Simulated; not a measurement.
Ac II, configuration [Rn] 5f1.25 7s0.75 (fractional occupations, a model configuration). All-electron calculation, scalar-relativistic Kohn-Sham, r2SCAN, spin-unpolarised, spherical densities, finite nucleus; meta-GGA in the generalised Kohn-Sham scheme; Fermi nuclear charge, rms radius 5.6697 fm. Program: a radial shooting solver on a logarithmic mesh with Libxc functionals.

Normalised radial functions P(r) = r R(r), r in bohr:

r	5s	5d
0.001729	0.1812	0.0001
0.002794	0.2304	0.0003
0.004515	0.2674	0.0011
0.007297	0.2582	0.0039
0.01179	0.1504	0.0134
0.01906	-0.0904	0.0426
0.0308	-0.3642	0.1203
0.04977	-0.3214	0.2768
0.08044	0.2706	0.4396
0.131	0.5178	0.2729
0.2118	-0.5158	-0.3915
0.3422	-0.4884	-0.5466
0.5531	1.2028	0.5411
0.8938	1.0787	1.1773
1.444	0.1882	0.5862
2.334	0.0058	0.0950
3.772	0.0000	0.0036
6.097	0.0000	0.0000
9.853	0.0000	0.0000

5s: eigenvalue -268.65 eV, 4 radial nodes at r = 0.0163, 0.0668, 0.173, 0.395 bohr, <r> = 0.716 bohr, 90 % of the charge inside 1.01 bohr. 5d: eigenvalue -83.829 eV, 2 radial nodes at r = 0.163, 0.452 bohr, <r> = 0.964 bohr, 90 % of the charge inside 1.41 bohr.

The calculation behind this needed 0.22 s of wall time on one thread (processor not recorded).
